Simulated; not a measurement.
A nudged elastic band was laid between two geometries of C$_{2}$H$_{7}$ClSi$_{2}$ (12 atoms, charge 0, multiplicity 1).

Method: RKS PBE0-D4/6-31G*.

```json
{
 "movable images": "9",
 "climbing image": "yes",
 "spring": "5.0 eV/Å²",
 "optimiser": "quadratic models (default)",
 "start path": "through a guess of the saddle point",
 "force threshold": "0.03 eV/Å",
 "iteration limit": "60",
 "end points": "relaxed"
}
```

Image 0:

```xyz
12
Properties=species:S:1:pos:R:3
C -1.090 -0.226 1.316
Si 0.511 -0.112 0.377
Cl 2.108 -0.670 1.559
C 0.633 -0.568 -1.385
Si 0.745 1.390 -1.655
H -1.921 0.060 0.663
H -1.082 0.438 2.186
H -1.249 -1.251 1.665
H -0.256 -1.040 -1.805
H 1.542 -1.095 -1.678
H -0.746 1.587 -1.353
H 0.882 1.430 0.145
```

Image 10:

```xyz
12
Properties=species:S:1:pos:R:3
C -1.120 -0.498 1.571
Si 0.396 -0.104 0.553
Cl 2.122 -0.626 1.580
C 0.423 -0.550 -1.278
Si 0.538 1.372 -1.140
H -2.021 -0.225 1.011
H -1.115 0.063 2.511
H -1.161 -1.568 1.802
H -0.490 -0.968 -1.709
H 1.309 -1.051 -1.671
H 1.833 1.965 -1.561
H -0.638 2.136 -1.636
```

(1) Which bonds break or form, and what moves?

(2) Give the energies along the band, and the barrier.

(3) What is the geometry of the highest image?

The band took 14 iterations and of the order of 6 core-minutes.

Answers

(1) Bonds broken: Si2–H12. The dihedral H9–C4–Si5–H11 goes from 41 to -136°.

(2) The run converged. The highest image is number 7 of 0 to 10, 1.23 eV above the first end and 1.57 eV above the last; the last end lies 0.34 eV below the first. The profile has 2 maxima (images 2, 7) with wells between them (image 4): this band takes more than one step, which may be the mechanism or a detour left from its start path. A vibrational analysis at the climbing image gives one clearly imaginary mode, 619i cm⁻¹: a first-order saddle point. The orbitals stay closed-shell, which can raise the energy where a bond breaks towards radicals; this wasn't checked here.

```tsv
image	path coordinate (Å)	energy (eV)	Si2–H12 (Å)	dihedral H9–C4–Si5–H11 (°)
0	0.00	0.00	1.60	41
1	0.77	0.14	1.70	59
2	1.54	0.35	2.12	78
3	2.31	0.14	2.55	99
4	3.07	0.04	2.86	112
5	3.84	0.13	3.12	126
6	4.61	0.55	3.40	144
7	5.38	1.23	3.59	160
8	6.25	0.35	3.69	178
9	7.12	-0.26	3.48	-156
10	7.99	-0.34	3.30	-136
```

(3) 
```xyz
12
Properties=species:S:1:pos:R:3:forces:R:3
C -1.243 -0.484 1.455 -0.01 -0.01 0.01
Si 0.255 -0.062 0.424 -0.02 0.00 0.00
Cl 1.876 -0.318 1.696 0.01 0.00 0.00
C 0.502 -0.532 -1.371 0.00 0.00 -0.01
Si 0.084 1.361 -1.304 0.01 0.00 -0.01
H -2.128 -0.505 0.811 0.00 0.00 0.00
H -1.399 0.268 2.235 0.01 0.00 0.00
H -1.110 -1.459 1.939 0.00 0.01 0.00
H -0.299 -1.154 -1.778 0.00 0.00 0.00
H 1.490 -0.912 -1.643 0.00 0.00 0.01
H 1.266 1.418 -0.226 0.00 0.01 0.01
H 0.784 2.323 -2.204 0.00 0.00 0.01
```

Run time: 3.1 min on 2 threads of AMD EPYC 9B45 (Zen 5) (shared host), peak memory 0.26 GiB.
